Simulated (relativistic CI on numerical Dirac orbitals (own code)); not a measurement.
One change at a time: Np⁸⁶⁺

Base calculation: Dirac-Coulomb-Breit CI, orbitals from a KLI potential per configuration, model QED (radiative potential, 1s self-energy scaled to tabulated hydrogen-like ionisation energies), unscaled Slater integrals.

Configuration list (outside the closed core 1s2): 2s²2p³, 2s2p⁴, 2p⁵, 2s²2p²3s, 2s²2p²3p, 2p⁴3s, 2s²2p²3d, 2p⁴3p, 2p⁴3d, 2s2p³3s, 2s2p³3p, 2s2p³3d, 2s²2p²4s, 2s²2p²4p, 2s²2p²4d, 2s²2p²4f, 2s²2p3s², 2s²2p3s3p, 2s²2p3s3d, 2s²2p²5s, 2s²2p3p², 2s²2p²5p, 2s²2p²5d, 2s²2p²5f, 2s²2p²5g, 2s2p³4s, 2s²2p3p3d, 2s2p³4p, 2s2p²3s², 2s²2p3d², 2s2p³4d, 2s2p³4f, 2s2p²3s3p, 2s2p²3s3d, 2s2p²3p², 2s2p²3p3d. Levels of other configurations are missing.

Variants: (1) one mean potential for all configurations; (2) only the first 3 configurations. Shifts of the energy above 2s²2p³ ²P°3/2, in eV, for the lowest level and the first level of each name with at least 55 % of one term (blank where a level changes its place among those of its configuration and J or its character, or is not in the variant):

| Level | Base | Δ(1) | Δ(2) |
| --- | --- | --- | --- |
| 2s²2p³ ²P°3/2 | 0.0 | 0.0 | 0.0 |
| 2s²2p³ ⁴S°3/2 | 4164.4 | +0.2 | -1.0 |
| 2s²2p³ ²D°5/2 | 4185.3 | +0.2 | -1.0 |
| 2s²2p³ ²P°1/2 | 4265.1 | +0.1 | -1.2 |
| 2s2p⁴ ⁴P5/2 | 4676.6 | +0.5 | -1.0 |
| 2s2p⁴ ²S1/2 | 4826.4 | +0.4 | -0.7 |
| 2s2p⁴ ⁴P3/2 | 8885.6 | +0.5 | -1.8 |
| 2s2p⁴ ²D5/2 | 8929.3 | +0.5 | -1.5 |
| 2s2p⁴ ²P1/2 | 9032.3 | +0.5 | -1.2 |
| 2s2p⁴ ²D3/2 | 9035.8 | +0.5 | -1.2 |
| 2p⁵ ²P°3/2 | 9601.2 | +1.0 | -0.5 |
| 2p⁵ ²P°1/2 | 13812.5 | +0.8 | -0.8 |
| 2s²2p²3s ⁴P3/2 | 17958.3 | -1.5 |  |
| 2s²2p²3s ²P1/2 | 17972.3 | -1.6 |  |
| 2s²2p²3s ²D5/2 | 17976.1 | -1.4 |  |
| 2s²2p²3s ²D3/2 | 17986.7 | -1.5 |  |
| 2s²2p²3p ²F°7/2 | 19357.8 | -1.0 |  |
| 2s²2p²3p ²D°5/2 | 19399.0 | -1.0 |  |
| 2s²2p²3d ⁴D1/2 | 19491.0 | -1.5 |  |
| 2s²2p²3d ²G7/2 | 19495.8 | -1.4 |  |
| 2s²2p²3d ²G9/2 | 19776.4 | -1.3 |  |

At this charge energies of transitions that change n are usually good to better than 1 %, and those within a shell (Δn = 0) to a few per cent.

Ionisation energy from one configuration of each of the two ions, the ground ones as tabulated or assumed: base 27203.7 eV. The NIST ASD value (theoretical) is 27210 ± 240 eV.

LS names give the leading component of a level, which can be under half, so a name can repeat, a term be missing and a line seem to break the LS rules.

Time and hardware: 3 timed runs behind this took 0.09 to 4.3 s of wall time each, on one thread (processor not recorded).
